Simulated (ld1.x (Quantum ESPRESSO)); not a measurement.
**Building the PAW potential for Ac (LDA (PZ), scalar-relativistic).**

ld1.x (Quantum ESPRESSO) 7.5 was run on this input:

```
&input
   title='Ac', zed=89., rel=1, dft='PZ', iswitch=3,
   config='[Rn] 5f0 6d1 7s1.5 7p0.5',
   nld=4, rlderiv=4.45, eminld=-4.0, emaxld=5.0, deld=0.02
 /
 &inputp
   pseudotype=3, lpaw=.true., tm=.true., lloc=-1, rcloc=3.30,
   nlcc=.true., new_core_ps=.true., rcore=1.75,
   which_augfun='PSQ', rmatch_augfun_nc=.true.,
   file_pseudopw='Ac.UPF', file_wfcaegen='ae.wfc', file_wfcncgen='nc.wfc', file_beta='beta', file_chi='chi', file_wfcusgen='us.wfc'
 /
8
7S  1  0   1.50   0.00  3.30  3.70  0.0
7S  1  0   0.00   0.95  3.30  3.70  0.0
6P  2  1   6.00   0.00  2.55  3.25  0.0
7P  3  1   0.50   0.00  2.55  3.25  0.0
6D  3  2   1.00   0.00  3.00  4.10  0.0
6D  3  2   0.00   1.50  3.00  4.10  0.0
5F  4  3   0.00   0.00  1.55  2.15  0.0
5F  4  3   0.00   0.45  1.55  2.15  0.0
 &test
   configts(1)='5f0 6p6 6d1 7s1.5 7p0.5'
 /
```

Command:

```bash
ld1.x < Ac.in > Ac.out
```

Output (shortened: banner, matrices, multipoles, cross overlaps and the repeated all-electron block are left out):

```
[... start of the log left out ...]
     s(7P/7P) =  1.000000  <r> =   6.1324  <r2> =   42.7939  r(max) =   5.2011

     ------------------------ End of All-electron run ------------------------

     --------------------- Generating PAW atomic setup --------------------

      Generating local potential from pseudized AE potential:
      Matching radius rcloc =   3.3000

      Local pseudo, rcloc= 3.275 Estimated cut-off energy=     2.30 Ry

      Computing core charge for nlcc:

       r > 1.75 : true rho core
      Core charge pseudized with two Bessel functions
      Integrated core pseudo-charge :  11.48
      Wfc-us  7S rcutus= 3.711  Estimated cut-off energy=     8.97 Ry
      Wfc-us  7S rcutus= 3.711  Estimated cut-off energy=     5.57 Ry
      Wfc-us  6P rcutus= 3.275  Estimated cut-off energy=     8.11 Ry
      Wfc-us  7P rcutus= 3.275  Estimated cut-off energy=    15.09 Ry
      Wfc-us  6D rcutus= 4.102  Estimated cut-off energy=     6.90 Ry
      Wfc-us  6D rcutus= 4.102  Estimated cut-off energy=     6.79 Ry
      Wfc-us  5F rcutus= 2.141  Estimated cut-off energy=    34.17 Ry
      Wfc-us  5F rcutus= 2.141  Estimated cut-off energy=    37.87 Ry

     Required augmentation: PSQ   radius:    4.100000

     Q pseudized with Bessel functions
     Expected ecutrho=     227.1325 due to l1=  3   l2=  3

 %%%%%%%%%%%%%%%%%%%%%%%%%%%%%%%%%%%%%%%%%%%%%%%%%%%%%%%%%%%%%%%%%%%%%%%%%%%%%%
     Error in routine new_paw_hamiltonian (1):
     negative rho
 %%%%%%%%%%%%%%%%%%%%%%%%%%%%%%%%%%%%%%%%%%%%%%%%%%%%%%%%%%%%%%%%%%%%%%%%%%%%%%

     stopping ...
```

The run stopped because the spherical valence density built from the smooth waves and the augmentation charge turned negative at some radius.

The run took about 0.26 s on one core of a shared server CPU.
